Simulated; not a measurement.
Species: Hf XXIII. Configuration: [Kr] 4d10 4f3 5d1 (not the ground configuration). Calculated with a radial shooting solver on a logarithmic mesh with Libxc functionals: scalar-relativistic Kohn-Sham, BLYP, spin-polarised, spherical densities, point nucleus; open shells are filled with parallel spins first (spin-orbit coupling, left out, can overturn this in heavy ions).

Normalised radial functions P(r) = r R(r), r in bohr:

r         4s down   4f up  4f down
0.002015   0.2503  0.0000   0.0000
0.003006   0.3229  0.0000   0.0000
0.004485   0.3976  0.0000   0.0000
0.00669    0.4528  0.0000   0.0000
0.009981   0.4476  0.0001   0.0001
0.01489    0.3217  0.0004   0.0004
0.02221    0.0227  0.0017   0.0017
0.03287   -0.4014  0.0067   0.0067
0.04904   -0.7170  0.0252   0.0252
0.07316   -0.4659  0.0850   0.0850
0.1091     0.4651  0.2478   0.2478
0.1628     1.0618  0.5960   0.5957
0.2429     0.0208  1.1126   1.1108
0.3624    -1.5846  1.4978   1.4945
0.5406    -1.4743  1.3198   1.3203
0.8064    -0.4367  0.6624   0.6652
1.203     -0.0349  0.1463   0.1482
1.78      -0.0005  0.0097   0.0101
2.656     0.0000  0.0001   0.0001

4s down: eigenvalue -1133.7 eV, 3 radial nodes at r = 0.0227, 0.0913, 0.244 bohr, <r> = 0.450 bohr, 90 % of the charge inside 0.642 bohr. 4f up: eigenvalue -622.07 eV, 0 radial nodes, <r> = 0.481 bohr, 90 % of the charge inside 0.735 bohr. 4f down (empty): eigenvalue -616.76 eV, 0 radial nodes, <r> = 0.482 bohr, 90 % of the charge inside 0.737 bohr.

Run time: the run behind this needed 0.23 s of wall time on one thread of Arm Neoverse V2. The host was shared with other jobs.
